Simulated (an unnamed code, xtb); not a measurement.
**C2H8BSe+: 10 structures ranked**

10 gas-phase structures of C2H8BSe+, found in a search over its isomers (lower ones may exist). Each was relaxed with GFN2-xTB; where two conformers were screened, the lower at r2SCAN-D4/def2-SVP//GFN2-xTB is listed:

A. `B[C@H](C)[SeH2+]`, a singlet
B. `B[SeH+]CC`, a singlet
C. `B[Se+](C)C`, a singlet
D. `CBC[SeH2+]`, a singlet
E. `CCB[SeH2+]`, a singlet
F. a singlet given by its coordinates
G. `CB[SeH+]C`, a singlet
H. `CB(C)[SeH2+]`, a singlet
I. `BC[SeH+]C`, a singlet
J. `BCC[SeH2+]`, a singlet

F (Å):

```xyz
12

C    -1.4537   -0.9765   -1.1237
C    -2.0159   -0.0999   -0.2169
B    -0.8130   -1.1991    0.5897
Se    0.9702   -0.0714    0.7941
H    -2.0020   -1.8429   -1.4602
H    -0.6225   -0.6865   -1.7524
H    -1.6618    0.9193   -0.1290
H    -3.0166   -0.2633    0.1515
H    -1.3856   -1.2301    1.6145
H    -0.4879   -2.2909    0.2865
H     1.6491   -0.9439    1.7266
H     0.5611    0.8316    1.8548
```

Close contacts (Å): C1–C2 1.38, C1–B3 1.84, C2–B3 1.82, B3–Se4 2.12, C1–H5 1.08, C1–H6 1.08, C2–H7 1.08, C2–H8 1.08, B3–H9 1.17, B3–H10 1.18, Se4–H11 1.45, Se4–H12 1.45.

Problem. Estimate their order in r2SCAN-D4/def2-SVP//GFN2-xTB energy at these geometries, lowest first.

Solution. Calculated order at r2SCAN-D4/def2-SVP//GFN2-xTB: H (0.0), G (11.5), E (21.0), D (25.8), B (29.5), C (29.6), F (31.8), I (33.5), A (42.0), J (42.0) kcal/mol. Less than 1 kcal/mol parts B and C; A and J, so the order within those pairs means little.

Energies above the lowest of each column, in kcal/mol; the last columns are at r2SCAN-D4/def2-SVP geometries and were run for some of them only (a dash: not run or not comparable):

```
structure  GFN2-xTB  HF/STO-3G  r2SCAN-D4/def2-SVP//GFN2-xTB  r2SCAN-D4/def2-SVP  CCSD(T)/def2-SVP + ΔMP2/def2-TZVPP
        H       2.1        0.0                           0.0                 0.0                                 0.0
        G       0.0        1.4                          11.5                11.4                                 7.4
        E       5.5       17.2                          21.0                   –                                   –
        D      15.1       23.6                          25.8                   –                                   –
        B       3.0       14.6                          29.5                   –                                   –
        C       2.5        9.2                          29.6                   –                                   –
        F      16.0       49.8                          31.8                   –                                   –
        I      11.6       20.5                          33.5                   –                                   –
        A      18.4       34.7                          42.0                   –                                   –
        J      17.8       37.3                          42.0                   –                                   –
```

CCSD(T)/def2-SVP + ΔMP2/def2-TZVPP puts H lowest of those it was run on; GFN2-xTB picks G. Flexible structures stand in one conformer each, not always the lowest. Frequencies (r2SCAN-D4/def2-SVP) were run for G, H alone. The ΔMP2 step shifts differences by up to 3.1 kcal/mol, which makes them less sure. ΔMP2 is the change of the MP2 energy from the smaller to the larger basis.

Over these structures GFN2-xTB departs from r2SCAN-D4/def2-SVP//GFN2-xTB by 7.2 kcal/mol on average once a common shift is removed. The r2SCAN-D4/def2-SVP//GFN2-xTB energy: about 3.6 s on a shared host (unnamed code, xtb 6.7.1).

Hardware for the timed runs behind this: 2 threads of Intel Xeon at 2.5 GHz (Skylake/Cascade Lake). The machines were shared with other jobs. The unnamed code was a development build.
